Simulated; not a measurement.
Program: an electronic-structure code.

Input file:

```yaml
crystal:
  periodic: [false, false, false]
  atoms:
    - { symbol: "N", position_ang: [-0.849145, 1.237318, 0.019876] }
    - { symbol: Sn, position_ang: [0.671347, -0.121968, 0.006333] }
    - { symbol: S, position_ang: [0.404369, -1.97804, 1.519626] }
    - { symbol: S, position_ang: [0.320349, -2.420728, -0.700652] }
    - { symbol: H, position_ang: [-0.91237, 1.784029, -0.840302] }
    - { symbol: H, position_ang: [-1.753948, 0.790287, 0.176222] }
    - { symbol: H, position_ang: [2.180598, 0.641103, -0.226904] }
basis:
  gaussian: { orbitals: def2-SVP }
hamiltonian:
  xc: b3lyp
neb:
  order_check: false
  images: 7
  f_tol: 0.05
  max_iterations: 8
  final_atoms:
    - { symbol: "N", position_ang: [-0.88027723, 1.12864705, -0.46406339] }
    - { symbol: Sn, position_ang: [0.66671651, -0.13785739, -0.0576473] }
    - { symbol: S, position_ang: [0.48357255, -1.87876583, 1.62894346] }
    - { symbol: S, position_ang: [0.25957981, -2.46086021, -0.5486286] }
    - { symbol: H, position_ang: [-0.85121579, 1.99139525, 0.08224788] }
    - { symbol: H, position_ang: [-1.78511916, 0.68387961, -0.30055403] }
    - { symbol: H, position_ang: [2.16794331, 0.60556252, -0.38609902] }
  initial_path:
    images:
      - { positions_ang: [[-0.849145, 1.237318, 0.019876], [0.671347, -0.121968, 0.006333], [0.404369, -1.97804, 1.519626], [0.320349, -2.420728, -0.700652], [-0.91237, 1.784029, -0.840302], [-1.753948, 0.790287, 0.176222], [2.180598, 0.641103, -0.226904]] }
      - { positions_ang: [[-0.87708727, 1.19489084, -0.02911683], [0.67530649, -0.10190758, 0.00327609], [0.41122657, -1.93651124, 1.54031566], [0.30701401, -2.40620169, -0.62738235], [-0.94161624, 1.79664179, -0.49098625], [-1.71625348, 0.78598776, -0.11501363], [2.20260993, 0.59910113, -0.32689369]] }
      - { positions_ang: [[-0.90502955, 1.15246368, -0.07810965], [0.67926598, -0.08184717, 0.00021918], [0.41808414, -1.89498248, 1.56100532], [0.29367903, -2.39167538, -0.5541127], [-0.97086249, 1.80925458, -0.1416705], [-1.67855897, 0.78168851, -0.40624926], [2.22462186, 0.55709926, -0.42688338]] }
      - { positions_ang: [[-0.93297182, 1.11003652, -0.12710248], [0.68322548, -0.06178675, -0.00283773], [0.4249417, -1.85345372, 1.58169498], [0.28034404, -2.37714908, -0.48084305], [-1.00010873, 1.82186737, 0.20764525], [-1.64086445, 0.77738927, -0.6974849], [2.24663378, 0.51509739, -0.52687308]] }
      - { positions_ang: [[-0.9609141, 1.06760936, -0.17609531], [0.68718497, -0.04172633, -0.00589464], [0.43179927, -1.81192496, 1.60238464], [0.26700906, -2.36262277, -0.4075734], [-1.02935498, 1.83448016, 0.556961], [-1.60316993, 0.77309002, -0.98872053], [2.26864571, 0.47309553, -0.62686277]] }
      - { positions_ang: [[-0.94075488, 1.08286878, -0.24808733], [0.68206785, -0.0657591, -0.0188328], [0.44474259, -1.82863518, 1.60902434], [0.26515174, -2.38718213, -0.4428372], [-0.98482018, 1.87370893, 0.43828272], [-1.64865724, 0.75078742, -0.8166789], [2.24347011, 0.50621227, -0.56667183]] }
      - { positions_ang: [[-0.92059566, 1.0981282, -0.32007935], [0.67695074, -0.08979186, -0.03177097], [0.45768591, -1.8453454, 1.61566405], [0.26329443, -2.41174149, -0.478101], [-0.94028538, 1.9129377, 0.31960444], [-1.69414454, 0.72848482, -0.64463728], [2.21829451, 0.53932902, -0.50648089]] }
      - { positions_ang: [[-0.90043644, 1.11338763, -0.39207137], [0.67183362, -0.11382462, -0.04470913], [0.47062923, -1.86205561, 1.62230376], [0.26143712, -2.43630085, -0.5133648], [-0.89575059, 1.95216648, 0.20092616], [-1.73963185, 0.70618221, -0.47259566], [2.19311891, 0.57244577, -0.44628996]] }
      - { positions_ang: [[-0.88027723, 1.12864705, -0.46406339], [0.66671651, -0.13785739, -0.0576473], [0.48357255, -1.87876583, 1.62894346], [0.25957981, -2.46086021, -0.5486286], [-0.85121579, 1.99139525, 0.08224788], [-1.78511916, 0.68387961, -0.30055403], [2.16794331, 0.60556252, -0.38609902]] }
  n_images: 5
```

Launched with:

```bash
$ dft run input.yaml --threads 1 --pin off --max-ram 2048MiB --backend cpu --events-out ev --progress --plain --runs-dir out
```

What happens when this is run?

The program refused the input.

```
Error: YAML parse error: error: line 39 column 3: unknown field `n_images`, expected one of images, spring, climbing, order_check, relax_end_points, f_tol, exx_force_gate, max_iterations, max_displacement, density_extrapolation, optimiser, initial_path, freeze_fraction, magnetization_jump, magnetization_bend, levels_near_fermi, parallel_images, constraints, final_atoms
  --> <input>:39:3
   |
37 |       - { positions_ang: [[-0.90043644, 1.11338763, -0.39207137], […
38 |       - { positions_ang: [[-0.88027723, 1.12864705, -0.46406339], […
39 |   n_images: 5
   |   ^ unknown field `n_images`, expected one of images, spring, climbing, order_check, relax_end_points, f_tol, exx_force_gate, max_iterations, max_displacement, density_extrapolation, optimiser, initial_path, freeze_fraction, magnetization_jump, magnetization_bend, levels_near_fermi, parallel_images, constraints, final_atoms
```

The B3LYP/def2-SVP path search behind this (7 atoms in its input) lasted 0.04 s of wall time on one thread of AMD EPYC 7R43 (Zen 3). The host was shared with other jobs. The program was a development build.
